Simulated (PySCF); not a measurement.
Radial density of Cf⁶⁴⁺ (californium, charge +64)

B97-3, [Ar] 3d10 4s2 4p4, high-spin 3P determinant. Calculation: PySCF 2.14, in an even-tempered Gaussian basis (17 s from 10 bohr⁻², ratio 2.5; 11 p from 13 bohr⁻², ratio 2.5; 8 d from 23 bohr⁻², ratio 2.5; 4 f from 65 bohr⁻², ratio 2.7; 4 g from 97 bohr⁻², ratio 2.7); no relativity, point nucleus.

```
r (bohr)  4πr²ρ (e/bohr)  4πr²(ρα − ρβ)
0.000266          0.5738         0.0000
0.000447           1.567         0.0000
0.000751           4.176         0.0000
 0.00126           10.69         0.0001
 0.00213           25.54         0.0009
 0.00358           54.44         0.0073
 0.00601           96.05         0.0466
  0.0101           126.2         0.2478
  0.0170           120.2         0.9546
  0.0286           138.1         1.9986
  0.0481           178.9         0.7570
  0.0810           142.6         1.4573
   0.136           151.6         2.4177
   0.229           44.01         5.3090
   0.385           16.89         5.4983
   0.648          0.1528         0.0376
```

A non-relativistic calculation at this Z misses sizeable relativistic shifts. Spin-orbit coupling is strong in this species (close to jj coupling), so the high-spin LS determinant is a model state, not a physical level.
